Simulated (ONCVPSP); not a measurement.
## How hard is this Gd ONCV potential?

```
Element                 : gadolinium
Generator               : ONCVPSP 4.0.1
Type                    : optimised norm-conserving Vanderbilt (ONCV)
Functional              : LDA (Perdew-Wang 92)
Relativity              : scalar-relativistic
Frozen core             : [Kr] 4d10
Valence charge          : 18
Reference configuration : 4f7 5s2 5p6 5d1 6s2
Partial waves           : 5s+6s: rc 2.10 bohr, ncon 3, nbas 6, qcut 6 1/bohr, 2 projectors; 5p: rc 1.75 bohr, ncon 3, nbas 8, qcut 6.3 1/bohr, 2 projectors, debl 1.5 Ha; 5d: rc 3.40 bohr, ncon 3, nbas 8, qcut 3.9 1/bohr, 2 projectors, debl 1.1 Ha; 4f: rc 1.50 bohr, ncon 4, nbas 9, qcut 12 1/bohr, local
Local potential         : the f channel
Core correction         : Teter function, fcfact 4.5, rcfact 1.2
```

Q: For each optimised wave give the share of its norm inside rc, the residual kinetic energy above qcut (Ha) and the cutoffs (Ha) for errors of 10, 1, 0.1 and 0.01 mHa per electron.

A:

```
         wave  norm inside rc  residual KE  10 mHa  1 mHa  0.1 mHa  0.01 mHa
           5s           0.943      2.8e-06     8.9   12.1     14.4      16.7
           6s           0.058      8.3e-07     6.3   10.8     13.7      15.9
           5p           0.683      3.0e-05     8.9   14.7     18.0      50.4
p projector 2           0.129      3.7e-05     6.0   14.8     18.5      28.2
           5d           0.733      5.6e-06     4.3    5.5      6.6       7.6
d projector 2           0.294      1.2e-04     5.3    6.7      7.8      25.0
           4f           0.904      4.1e-06    52.6   59.8     65.2      70.2
```

The occupied waves need 60 Ha and 65 Ha for 1 and 0.1 mHa. Note: ghosts flagged at negative energy: s at -348.6 eV, p at -64.7 eV; no localised positive-energy state flagged. A true bound ghost makes a file unfit for plane-wave use. 2 of 4 tests not solved or not reliable.

The ONCVPSP run behind this took 3.4 s on one thread (processor not recorded).
